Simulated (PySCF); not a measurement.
**SMILES N#CC[C@@H]1SC[C@@H]1[S-], [C5H6NS2]-, charge -1**

Molfile (atoms numbered from 1):
```
C5H6NS2
     RDKit          3D

 14 14  0  0  0  0  0  0  0  0999 V2000
    3.6820   -0.3850    0.2561 N   0  0  0  0  0  0  0  0  0  0  0  0
    2.6127   -0.0848   -0.0405 C   0  0  0  0  0  0  0  0  0  0  0  0
    1.2832    0.2752   -0.3971 C   0  0  0  0  0  0  0  0  0  0  0  0
    0.2293   -0.5283    0.3601 C   0  0  2  0  0  0  0  0  0  0  0  0
   -0.7298   -1.6696   -0.7118 S   0  0  0  0  0  0  0  0  0  0  0  0
   -1.8648   -0.2510   -0.4893 C   0  0  0  0  0  0  0  0  0  0  0  0
   -1.0462    0.3027    0.6824 C   0  0  2  0  0  0  0  0  0  0  0  0
   -0.8552    2.0665    0.7113 S   0  0  0  0  0  0  0  0  0  0  0  0
    1.0687    1.3362   -0.1243 H   0  0  0  0  0  0  0  0  0  0  0  0
    1.1518    0.1759   -1.4782 H   0  0  0  0  0  0  0  0  0  0  0  0
    0.6653   -1.0467    1.2170 H   0  0  0  0  0  0  0  0  0  0  0  0
   -1.8347    0.3968   -1.3653 H   0  0  0  0  0  0  0  0  0  0  0  0
   -2.8915   -0.5467   -0.2764 H   0  0  0  0  0  0  0  0  0  0  0  0
   -1.4715   -0.0417    1.6337 H   0  0  0  0  0  0  0  0  0  0  0  0
  1  2  3  0
  2  3  1  0
  3  4  1  0
  4  5  1  0
  5  6  1  0
  6  7  1  0
  7  8  1  0
  7  4  1  0
  3  9  1  0
  3 10  1  0
  4 11  1  1
  6 12  1  0
  6 13  1  0
  7 14  1  1
M  CHG  1   8  -1
M  END
```

Level of theory: PySCF 2.14.0, TDDFT wB97X-D/aug-cc-pVDZ circular dichroism and optical rotation, one conformer, gas phase. Geometry: GFN2-xTB.

The molecule is flexible and this is one conformer; a measurement averages over conformers. For a gas-phase anion, states above the detachment energy (about 3.0 eV, taken as minus the energy of the highest occupied orbital) lie in the continuum and depend on the basis.

Question: Draw the ECD and absorption spectra from the lowest 16 states, each a Gaussian of half-width 0.35 eV at 1/e height.

Answer: 
```
E (eV)  λ (nm)  Δε (L mol⁻¹ cm⁻¹)  ε (L mol⁻¹ cm⁻¹)
  3.17     391              +0.25               279
  3.32     374              +0.48               890
  3.47     358              +0.26              2070
  3.62     343              -1.11              3600
  3.77     329              -3.22              4800
  3.92     317              -4.39              5170
  4.07     305              -4.07              4840
  4.22     294              -3.65              4330
  4.37     284              -3.80              4050
  4.52     274              -2.90              4170
  4.67     266              +0.65              4630
  4.82     257              +5.50              4960
```
Δε uses R in velocity form, ε uses f in length form. Only the states computed contribute, so the short-wavelength end is incomplete.

Cost: the PySCF run behind this (14 atoms in its input) took 2.9 min of wall time on one thread of Arm Neoverse V1, with a peak memory of 1.1 GiB. The host was shared with other jobs.
